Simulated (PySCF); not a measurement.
## Electron correlation in Mo⁻ (molybdenum, charge -1)

[Kr] 4d5 5s2, high-spin 6S determinant. Calculation: PySCF 2.14, in aug-cc-pVTZ-PP with ECP28MDF (6s6p5d3f2g, 88 functions); a scalar-relativistic core potential. Frozen: 4s2 4p6; 7 electrons correlated.

```csv
level,correlation energy (mhartree)
CCSD,-118.40
(T),-6.73
CCSD(T),-125.13
```

Diagnostics: T1 = 0.13, D1 = 0.4774, largest double amplitude 0.085.

T1 exceeds 0.03, a sign that the reference determinant is poor.

Cost of the coupled-cluster step: roughly 29 core-seconds, for 7 correlated electrons.
